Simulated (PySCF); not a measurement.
CH$_{2}$N (SMILES C=[N]), doublet, geometry from GFN2-xTB.

PySCF was given this input:
```python
from pyscf import gto, scf, dft

mol = gto.Mole()
mol.atom = '''
    C    -0.473210    0.104653   -0.011369
    N     0.711445   -0.157341    0.017092
    H    -1.268114   -0.649840    0.041453
    H    -0.872745    1.123304   -0.092886
'''
mol.basis = 'aug-cc-pvdz'
mol.charge = 0
mol.spin = 1
mol.verbose = 4
mol.build()

mf = dft.UKS(mol)
mf.xc = 'bp86'
mf.kernel()
```

Task: What is the computed <S^2> (PySCF with BP86/aug-cc-pVDZ)?

Result: 0.756

Task: What nuclear repulsion energy does BP86/aug-cc-pVDZ give?

Result: 28.0228 Eh

Task: What HOMO energy does BP86/aug-cc-pVDZ give?

Result: -6.13 eV

These values belong to the state on which the SCF converged, which isn't shown to be the lowest.
